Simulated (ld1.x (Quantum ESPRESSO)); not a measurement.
**Configuration tests for Fr (Z = 87) (TM semilocal)**

* Element: francium (Fr)
* Generator: ld1.x (Quantum ESPRESSO) 7.5
* Type: norm-conserving Troullier–Martins (semilocal form)
* Functional: PBE
* Relativity: scalar-relativistic
* Frozen core: [Xe] 4f14 5d10 6s2
* Valence charge: 7
* Reference configuration: 6p6 6d0 7s0.5 7p0 (charge +0.5)
* Partial waves: 7s (bound): rc 3.40 bohr; 6d (bound, empty): rc 4.20 bohr; 6p (bound): rc 3.80 bohr
* Local potential: the p channel
* Core correction: none

Energies are relative to the spin-unpolarised reference configuration 6p6 6d0 7s0.5 7p0; without spin polarisation the order of configurations can differ from experiment. Not all tests gave a result: 1 of 6 tests not solved or not reliable. Left out of the table: 6p6 6d0 7s0 7p1 (solver errors, printed error -1.2 eV).

```json
{"valence configuration": "6p6 6d0 7s0 7p0", "charge": "+1", "ΔE all-electron (eV)": "2.502", "error AE − PS (meV)": "+2.4"}
{"valence configuration": "6p6 6d0.5 7s0.5 7p0", "charge": "0", "ΔE all-electron (eV)": "-0.567", "error AE − PS (meV)": "+1.8"}
{"valence configuration": "6p6 6d1 7s0 7p0", "charge": "0", "ΔE all-electron (eV)": "0.393", "error AE − PS (meV)": "+0.9"}
```

Problem. What are ΔE and the potential's error for 6p6 6d0 7s1 7p0?

Solution. ΔE = -1.534 eV all-electron; the error (AE − PS) is +2.5 meV.

Problem. What are ΔE and the potential's error for 6p5 6d0 7s1 7p0?

Solution. ΔE = 14.742 eV all-electron; the error (AE − PS) is -0.2 meV.

Levels in the configuration 6p6 6d0 7s0 7p0:

```csv
level,all-electron (eV),pseudo (eV)
6p,-17.414,-17.389
```

The run behind this needed 2.4 s on one thread (processor not recorded).
